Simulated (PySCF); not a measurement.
Z-matrix (Å, degrees):
```
Si
H 1 1.4766
H 1 1.4766 2 116.39
H 1 1.4766 2 116.39 3 -143.14
S 1 2.2388 2 101.09 4 -108.43
```
Charge +1, spin multiplicity 3.

### Question
What highest occupied spin orbital and total energy does PySCF with B3LYP-D3(BJ)/def2-TZVP give?

### Answer

```yaml
highest_occupied_spin_orbital: -15.57 eV
total_energy: -18753.52 eV
```
